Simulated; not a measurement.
Values are calculated unless marked as measured or tabulated.
Question: Pu+, 93 electrons, occupied as [Rn] 5f4 6d2 7s1 (not the ground configuration). Level of theory: Dirac Kohn-Sham, PBE, spin-unpolarised, spherical densities, finite nucleus; open shells fill j = l - 1/2 first; Fermi nuclear charge, rms radius 5.8948 fm (a radial shooting solver on a logarithmic mesh with Libxc functionals). Some entries of the table are withheld. Estimate them.

orbital  occ.  eigenvalue (Ry)  <r> (bohr)
1s1/2       2              (1)     0.01323
2s1/2       2        -1687.692     0.05470
2p1/2       2        -1630.596     0.04413
2p3/2       4        -1317.440     0.05463
3s1/2       2        -429.7351      0.1425
3p1/2       2        -403.2928      0.1336
3p3/2       4        -330.7348      0.1525
3d3/2       4        -288.4339         (2)
3d5/2       6        -273.8858         (3)
4s1/2       2        -111.5827      0.3092
4p1/2       2        -99.49906      0.3070
4p3/2       4        -80.37488      0.3439
4d3/2       4        -61.03276      0.3398
4d5/2       6        -57.53815      0.3507
4f5/2       6        -32.09724      0.3379
4f7/2       8        -31.16938      0.3432
5s1/2       2        -25.72804      0.6399
5p1/2       2              (4)      0.6635
5p3/2       4              (5)      0.7421
5d3/2       4         -9.23025      0.8242
5d5/2       6         -8.53256      0.8515
6s1/2       2         -4.44567       1.395
6p1/2       2         -3.01891       1.550
6p3/2       4         -2.22748       1.782
5f5/2       4         -1.09608       1.264
5f7/2       0         -1.00924       1.298
7s1/2       1              (6)       3.558
6d3/2       2         -0.67717       2.660
6d5/2       0         -0.62259       2.801

Answer: 
(1) 1s1/2 eigenvalue (Ry): -8958.234
(2) 3d3/2 <r> (bohr): 0.1313
(3) 3d5/2 <r> (bohr): 0.1369
(4) 5p1/2 eigenvalue (Ry): -20.94168
(5) 5p3/2 eigenvalue (Ry): -16.28789
(6) 7s1/2 eigenvalue (Ry): -0.73748

The calculation behind this took 0.22 s on one thread (processor not recorded).
